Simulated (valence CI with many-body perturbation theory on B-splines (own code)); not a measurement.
# Mc¹¹⁰⁺: electric-dipole lines

Computed by configuration interaction combined with many-body perturbation theory (CI+MBPT): three valence electrons over a frozen Dirac-Fock core [He], a basis of 11 s, 11 p, 9 d, 7 f, 5 g, 2 h, 1 i functions for each j, with the one-electron correlation potential Σ1, the two-electron term Σ2, the three-electron term Σ3, Breit, model QED; selected CI, second order for the rest (own B-spline code, finite nucleus).

The last digits are not significant, and no measured levels were compared; by estimate large intervals hold to a few tenths of a per cent, small ones and those within an open d or f shell to about a per cent. The start configuration was taken from a lighter ion of the sequence.

Lines 51 to 100 of 296 in falling wavelength, among levels below 3579.3 Ry, chosen from the strongest by gf and those to the six lowest levels. Wavelengths and rates use the calculated energies. Electric multipoles are in the length gauge, E1 and E2 with the static RPA response of the core. Weak lines are less certain than strong ones. Lines between different terms over intervals too small for the method are left out, as are lines whose strength nearly cancels. The highest levels of a list are the least certain.

Levels are named by their leading jj configuration (3d3/2^4 stands for four electrons in 3d with j = 3/2), which in mixed levels can hold well under half, so a name can repeat and another be missing. Letters in brackets count levels of one name in rising energy.

| λ vac (Å) | Upper | Lower | A (s⁻¹) | log gf | Branch % |
| --- | --- | --- | --- | --- | --- |
| 3.074 | (2s^2 3d3/2) J=3/2 | (2s^2 3p1/2) J=1/2 | 1.38e+14 | -0.11 | 1.1 |
| 3.067 | (2p1/2^2 3p3/2) J=3/2 | (2p1/2^2 3s) J=1/2 | 2.07e+14 | 0.07 | 17.0 |
| 3.061 | (2s 2p1/2 3d3/2) J=3/2 [a] | (2s 2p1/2 3p1/2) J=1/2 [a] | 1.46e+14 | -0.08 | 3.7 |
| 3.056 | (2s 2p1/2 3d3/2) J=5/2 | (2s 2p1/2 3p1/2) J=3/2 | 1.56e+14 | 0.12 | 7.8 |
| 3.045 | (2s 2p1/2 3p3/2) J=3/2 [a] | (2s 2p1/2 3s) J=1/2 [a] | 1.87e+14 | 0.02 | 34.5 |
| 3.043 | (2s 2p1/2 3p3/2) J=5/2 | (2s 2p1/2 3s) J=3/2 | 2.16e+14 | 0.25 | 80.8 |
| 3.042 | (2s^2 3p3/2) J=3/2 | (2s^2 3s) J=1/2 | 2.14e+14 | 0.08 | 64.3 |
| 3.041 | (2s 2p1/2 3d3/2) J=3/2 [b] | (2s 2p1/2 3p1/2) J=3/2 | 6.74e+13 | -0.43 | 0.5 |
| 3.031 | (2s 2p1/2 3p3/2) J=3/2 [b] | (2s 2p1/2 3s) J=3/2 | 9.52e+13 | -0.28 | 9.2 |
| 1.761 | (2p1/2^2 4p1/2) J=1/2 | (2p1/2^2 3d3/2) J=3/2 | 2.71e+14 | -0.60 | 7.4 |
| 1.761 | (2s 2p1/2 4p1/2) J=1/2 [a] | (2s 2p1/2 3d3/2) J=3/2 [a] | 2.62e+14 | -0.61 | 13.7 |
| 1.760 | (2s 2p1/2 4p1/2) J=3/2 | (2s 2p1/2 3d3/2) J=5/2 | 2.03e+14 | -0.42 | 7.2 |
| 1.759 | (2s^2 4p1/2) J=1/2 | (2s^2 3d3/2) J=3/2 | 2.64e+14 | -0.61 | 22.6 |
| 1.756 | (2s 2p1/2 4p1/2) J=1/2 [b] | (2s 2p1/2 3d3/2) J=3/2 [b] | 1.54e+14 | -0.85 | 7.6 |
| 1.754 | (2s 2p1/2 4s) J=3/2 | (2s 2p1/2 3p3/2) J=3/2 [b] | 1.49e+14 | -0.56 | 7.8 |
| 1.752 | (2p1/2^2 4s) J=1/2 | (2p1/2^2 3p3/2) J=3/2 | 6.88e+14 | -0.20 | 39.9 |
| 1.751 | (2s 2p1/2 4s) J=1/2 [a] | (2s 2p1/2 3p3/2) J=3/2 [a] | 6.71e+14 | -0.21 | 36.5 |
| 1.750 | (2s 2p1/2 4s) J=1/2 [b] | (2s 2p1/2 3p3/2) J=1/2 | 2.88e+14 | -0.58 | 16.3 |
| 1.750 | (2s 2p1/2 4s) J=3/2 | (2s 2p1/2 3p3/2) J=5/2 | 5.21e+14 | -0.02 | 27.2 |
| 1.749 | (2s^2 4s) J=1/2 | (2s^2 3p3/2) J=3/2 | 6.95e+14 | -0.20 | 35.5 |
| 1.748 | (2s 2p1/2 4s) J=1/2 [b] | (2s 2p1/2 3p3/2) J=3/2 [b] | 3.86e+14 | -0.45 | 21.9 |
| 1.572 | (2p1/2^2 4p3/2) J=3/2 | (2p1/2^2 3d5/2) J=5/2 | 9.02e+13 | -0.87 | 9.0 |
| 1.572 | (2s^2 4p3/2) J=3/2 | (2s^2 3d5/2) J=5/2 | 9.26e+13 | -0.86 | 30.9 |
| 1.570 | (2s 2p1/2 4p3/2) J=5/2 | (2s 2p1/2 3d5/2) J=7/2 | 8.06e+13 | -0.75 | 28.1 |
| 1.503 | (2s 2p1/2 4f5/2) J=3/2 | (2s 2p1/2 3d5/2) J=3/2 | 1.08e+14 | -0.84 | 4.5 |
| 1.502 | (2p1/2^2 4f5/2) J=5/2 | (2p1/2^2 3d5/2) J=5/2 | 1.34e+14 | -0.56 | 5.8 |
| 1.502 | (2s 2p1/2 4f5/2) J=5/2 [b] | (2s 2p1/2 3d5/2) J=5/2 [b] | 9.36e+13 | -0.72 | 4.0 |
| 1.500 | (2s 2p1/2 4f5/2) J=5/2 [a] | (2s 2p1/2 3d5/2) J=5/2 [a] | 1.25e+14 | -0.60 | 5.3 |
| 1.499 | (2s^2 4f5/2) J=5/2 | (2s^2 3d5/2) J=5/2 | 1.34e+14 | -0.57 | 5.7 |
| 1.499 | (2s 2p1/2 4f5/2) J=7/2 | (2s 2p1/2 3d5/2) J=7/2 | 1.24e+14 | -0.48 | 5.4 |
| 1.481 | (2s 2p1/2 4f7/2) J=7/2 [a] | (2s 2p1/2 3d5/2) J=5/2 [b] | 1.25e+14 | -0.48 | 5.7 |
| 1.476 | (2s 2p1/2 4f7/2) J=5/2 | (2s 2p1/2 3d5/2) J=3/2 | 1.84e+15 | 0.56 | 83.7 |
| 1.475 | (2p1/2^2 4f7/2) J=7/2 | (2p1/2^2 3d5/2) J=5/2 | 2.08e+15 | 0.73 | 94.6 |
| 1.475 | (2s 2p1/2 4f7/2) J=7/2 [b] | (2s 2p1/2 3d5/2) J=5/2 [b] | 1.79e+15 | 0.67 | 81.7 |
| 1.475 | (2s 2p1/2 4f7/2) J=5/2 | (2s 2p1/2 3d5/2) J=5/2 [b] | 2.10e+14 | -0.39 | 9.6 |
| 1.473 | (2s 2p1/2 4f7/2) J=7/2 [a] | (2s 2p1/2 3d5/2) J=5/2 [a] | 1.95e+15 | 0.70 | 88.9 |
| 1.472 | (2s^2 4f7/2) J=7/2 | (2s^2 3d5/2) J=5/2 | 2.07e+15 | 0.73 | 94.7 |
| 1.472 | (2s 2p1/2 4f7/2) J=9/2 | (2s 2p1/2 3d5/2) J=7/2 | 2.07e+15 | 0.83 | 94.7 |
| 1.472 | (2s 2p1/2 4f7/2) J=7/2 [b] | (2s 2p1/2 3d5/2) J=7/2 | 1.71e+14 | -0.35 | 7.8 |
| 1.467 | (2s 2p1/2 4f7/2) J=7/2 [b] | (2s 2p1/2 3d5/2) J=5/2 [a] | 1.13e+14 | -0.53 | 5.2 |
| 1.415 | (2p1/2^2 4d3/2) J=3/2 | (2p1/2^2 3p3/2) J=3/2 | 1.97e+14 | -0.63 | 13.5 |
| 1.412 | (2s 2p1/2 4d3/2) J=3/2 [a] | (2s 2p1/2 3p3/2) J=3/2 [a] | 1.83e+14 | -0.66 | 6.7 |
| 1.412 | (2s 2p1/2 4d3/2) J=5/2 | (2s 2p1/2 3p3/2) J=5/2 | 1.70e+14 | -0.52 | 12.5 |
| 1.410 | (2s^2 4d3/2) J=3/2 | (2s^2 3p3/2) J=3/2 | 1.96e+14 | -0.63 | 3.5 |
| 1.378 | (2s 2p1/2 4f5/2) J=5/2 [a] | (2s 2p1/2 3d3/2) J=3/2 [b] | 1.58e+14 | -0.57 | 6.7 |
| 1.373 | (2s 2p1/2 4f5/2) J=3/2 | (2s 2p1/2 3d3/2) J=1/2 | 1.58e+15 | 0.25 | 66.1 |
| 1.372 | (2s 2p1/2 4f5/2) J=5/2 [b] | (2s 2p1/2 3d3/2) J=3/2 [b] | 1.63e+15 | 0.44 | 68.9 |
| 1.372 | (2s 2p1/2 4f5/2) J=3/2 | (2s 2p1/2 3d3/2) J=3/2 [b] | 4.83e+14 | -0.26 | 20.2 |
| 1.372 | (2p1/2^2 4f5/2) J=5/2 | (2p1/2^2 3d3/2) J=3/2 | 2.12e+15 | 0.55 | 91.2 |
| 1.370 | (2s 2p1/2 4f5/2) J=5/2 [a] | (2s 2p1/2 3d3/2) J=3/2 [a] | 1.95e+15 | 0.52 | 83.3 |

How does gf follow from A for the line at 3.061 Å?

gf = 1.4992 × (2J+1)_upper × A / σ², with σ = 32670162 cm⁻¹ and 2J+1 = 4: gf = 0.822.

Time and hardware: the calculation behind this took 1.9 min on one thread of Arm Neoverse V1. The host was shared, so the time is rough.
